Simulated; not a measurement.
Breaking the O8–H9 bond in CH7BO (SMILES BC.O) (multiplicity 1 held, fragments rigid). Energies count from the point at 0.967 Å.
Geometry at that point (charge 0, multiplicity 1):
```xyz
10

B      0.67230    -0.24458    -0.23168
H      1.31794    -0.97935     0.46837
H      1.32603     0.52453    -0.89495
C     -0.64249    -0.83071    -0.90082
H     -1.27088    -0.07314    -1.38420
H     -1.26912    -1.39564    -0.20495
H     -0.34905    -1.52576    -1.69518
O      0.04801     0.85381     1.02715
H     -0.45284     1.56014     0.59704
H      0.80724     1.26594     1.45997
```

Signs of static correlation in cc-pVDZ, with CASSCF(4,3), from runs.

```json
[
 {"R (Å)": "0.773", "T1 of restricted CCSD": "0.008", "⟨S²⟩ of UHF": "0.000", "largest double amplitude of restricted CCSD": "0.029", "weight of the CASSCF reference in MRCISD": "0.886", "CASSCF natural occupations": "2.00 1.99 0.01"},
 {"R (Å)": "0.870", "T1 of restricted CCSD": "0.008", "⟨S²⟩ of UHF": "0.000", "largest double amplitude of restricted CCSD": "0.028", "weight of the CASSCF reference in MRCISD": "0.885", "CASSCF natural occupations": "2.00 1.99 0.01"},
 {"R (Å)": "0.967", "T1 of restricted CCSD": "0.009", "⟨S²⟩ of UHF": "0.000", "largest double amplitude of restricted CCSD": "0.027", "weight of the CASSCF reference in MRCISD": "0.885", "CASSCF natural occupations": "2.00 1.98 0.02"},
 {"R (Å)": "1.064", "T1 of restricted CCSD": "0.009", "⟨S²⟩ of UHF": "0.000", "largest double amplitude of restricted CCSD": "0.026", "weight of the CASSCF reference in MRCISD": "0.884", "CASSCF natural occupations": "2.00 1.97 0.03"},
 {"R (Å)": "1.160", "T1 of restricted CCSD": "0.010", "⟨S²⟩ of UHF": "0.000", "largest double amplitude of restricted CCSD": "0.026", "weight of the CASSCF reference in MRCISD": "0.884", "CASSCF natural occupations": "2.00 1.96 0.04"},
 {"R (Å)": "1.305", "T1 of restricted CCSD": "0.011", "⟨S²⟩ of UHF": "0.000", "largest double amplitude of restricted CCSD": "0.048", "weight of the CASSCF reference in MRCISD": "0.884", "CASSCF natural occupations": "2.00 1.93 0.07"},
 {"R (Å)": "1.450", "T1 of restricted CCSD": "0.013", "⟨S²⟩ of UHF": "___", "largest double amplitude of restricted CCSD": "0.083", "weight of the CASSCF reference in MRCISD": "0.883", "CASSCF natural occupations": "2.00 1.89 0.11"},
 {"R (Å)": "1.692", "T1 of restricted CCSD": "0.019", "⟨S²⟩ of UHF": "0.711", "largest double amplitude of restricted CCSD": "0.096", "weight of the CASSCF reference in MRCISD": "0.883", "CASSCF natural occupations": "2.00 1.78 0.22"},
 {"R (Å)": "1.934", "T1 of restricted CCSD": "0.029", "⟨S²⟩ of UHF": "0.892", "largest double amplitude of restricted CCSD": "0.104", "weight of the CASSCF reference in MRCISD": "0.884", "CASSCF natural occupations": "2.00 1.62 0.38"},
 {"R (Å)": "2.224", "T1 of restricted CCSD": "0.043", "⟨S²⟩ of UHF": "0.969", "largest double amplitude of restricted CCSD": "0.222", "weight of the CASSCF reference in MRCISD": "0.884", "CASSCF natural occupations": "2.00 1.41 0.59"},
 {"R (Å)": "2.610", "T1 of restricted CCSD": "0.058", "⟨S²⟩ of UHF": "0.998", "largest double amplitude of restricted CCSD": "___", "weight of the CASSCF reference in MRCISD": "0.884", "CASSCF natural occupations": "2.00 1.21 0.79"},
 {"R (Å)": "3.094", "T1 of restricted CCSD": "0.066", "⟨S²⟩ of UHF": "1.006", "largest double amplitude of restricted CCSD": "0.655", "weight of the CASSCF reference in MRCISD": "0.884", "CASSCF natural occupations": "2.00 1.09 0.91"}
]
```

Q: What belongs in the gaps?

A: 
- 1.450, ⟨S²⟩ of UHF: 0.223
- 2.610, largest double amplitude of restricted CCSD: 0.441

Doubts at one or more of the structures used: active orbitals that take no part (SC-NEVPT2 on CASSCF(4,3)/cc-pVDZ); a restricted determinant that unrestricted orbitals would lower (R-CCSD(T)/cc-pVDZ); other coupled-cluster roots lie near (R-CCSD(T)/cc-pVDZ); T1 above 0.05 (R-CCSD(T)/cc-pVDZ, U-CCSD(T)/cc-pVDZ); a spin-contaminated determinant (U-CCSD(T)/cc-pVDZ).
